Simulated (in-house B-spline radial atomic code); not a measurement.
# Ionising neutral americium with different functionals

Computed with an all-electron radial atomic-structure program (B-spline basis): scalar-relativistic (spin-free X2C) Hamiltonian, Fermi nucleus of rms radius 5.9048 fm, spin-polarised at highest spin, spherical fractional occupations for the functionals, the average over the highest-spin determinants for Hartree-Fock. The ionisation energy is the difference of two self-consistent energies, [Rn] 5f7 7s2 → [Rn] 5f7 7s1, without Breit or QED terms; ε is the level of the shell that loses the electron (its least bound occupied spin orbital). There is no spin-orbit coupling in this Hamiltonian.

```csv
method,rung,ΔSCF (eV),-ε(7s) (eV)
Hartree-Fock,Hartree-Fock,4.78,4.96
HF fractional,Hartree-Fock,4.78,4.96
LDA VWN5,LDA,6.08,3.76
LDA PW92,LDA,6.09,3.77
LDA exchange-only,LDA,4.94,2.86
PBE,GGA,5.80,3.57
PBEsol,GGA,5.78,3.60
BLYP,GGA,5.91,3.51
RPBE,GGA,5.73,3.50
PW91,GGA,5.83,3.61
BP86,GGA,5.98,3.74
AM05,GGA,5.76,3.54
OLYP,GGA,5.64,3.28
TPSS,meta-GGA,5.61,3.50
SCAN,meta-GGA,5.44,3.60
r2SCAN,meta-GGA,5.45,3.60
revTPSS,meta-GGA,5.62,3.54
PBE0,global hybrid,5.68,4.09
B3LYP,global hybrid,5.97,4.07
TPSSh,global hybrid,5.59,3.72
BHandHLYP,global hybrid,5.74,4.55
r2SCAN0,global hybrid,5.49,4.11
B97-1,global hybrid,6.04,4.01
HSE06,range-separated hybrid,5.70,3.78
wB97X,range-separated hybrid,6.16,5.84
CAM-B3LYP,range-separated hybrid,5.90,5.00
LC-wPBE,range-separated hybrid,5.50,5.70
```

(1) Among the functionals, which spreads more, the ΔSCF values or the orbital energies?

(2) How do they compare with the NIST value?

Results:

(1) The orbital energies: ΔSCF values span about 1.22 eV and the orbital energies 2.98 eV.

(2) NIST lists 5.974 eV (measured, ground level to ground level). Errors run from -1.19 to +0.19 eV; BP86 is closest (+0.01 eV), but part of that can be cancellation, since the calculations leave out spin-orbit coupling, Breit-QED terms, multiplet and fine-structure energies. Hartree-Fock also lacks correlation.

Run times: 27 timed runs behind this took 0.48 to 7.2 s of wall time each (median 0.83 s), on one thread (processor not recorded).
